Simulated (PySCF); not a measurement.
Compound: RuCp(CO)2(SMe), C8H8O2RuS (singlet state).
Cartesian coordinates in Å at the PBE0-D3(BJ)/def2-SVP level; atoms count from 1:
```xyz
20
C8H8O2RuS angstrom
Ru     0.5559    0.2472   -0.3740
C      1.8577    0.4002    1.4400
C      1.4081   -0.9593    1.3359
C     -0.0056   -0.9545    1.4715
C     -0.4428    0.3863    1.6430
C      0.7212    1.2285    1.6298
H      2.8921    0.7378    1.3951
H      2.0334   -1.8392    1.1985
H     -0.6478   -1.8291    1.3846
H     -1.4703    0.7131    1.7911
H      0.7320    2.3095    1.7605
C      1.8915    0.1724   -1.6659
O      2.7356    0.1327   -2.4387
C     -0.2894    1.6007   -1.3186
O     -0.8200    2.4505   -1.8759
S     -0.6408   -1.3601   -1.6804
C     -2.3786   -0.9104   -1.4282
H     -2.6587   -0.8982   -0.3631
H     -2.9840   -1.6792   -1.9329
H     -2.6271    0.0652   -1.8730
```

The closed-shell ground state was solved at several levels (PySCF, density fitting, gas phase). Atoms past krypton carry effective core potentials; spin–orbit coupling is left out.

| level | basis functions | HOMO (eV) | LUMO (eV) | gap (eV) | dipole (D) |
| --- | --- | --- | --- | --- | --- |
| B3LYP/pcSseg-1 (def2-TZVP on Ru) | 274 | -5.31 | -1.35 | 3.96 | 4.65 |
| PBE0/pcSseg-1 (def2-TZVP on Ru) | 274 | -5.53 | -1.15 | 4.38 | 4.71 |

Q: What might PBE0/def2-SVPD (331 basis functions) give for the same quantities?

A: HOMO -5.57 eV, LUMO -1.20 eV, gap 4.37 eV, dipole 4.78 D.

Q: How far do the dipole and the HOMO energy spread over the levels?

A: The dipole runs from 4.65 to 4.78 D (mean 4.71 D) and the HOMO from -5.57 to -5.31 eV.

Wall-clock times with 20 atoms in the input: B3LYP/pcSseg-1 Ru:def2-TZVP NMR shielding, 36 s; PBE0/pcSseg-1 Ru:def2-TZVP NMR shielding, 48 s; TDDFT PBE0/def2-SVPD, 71 s. They ran on 2 threads of Intel Xeon 6975P-C. The times give a sense of scale, and aren't a controlled comparison. The hosts were shared with other jobs.
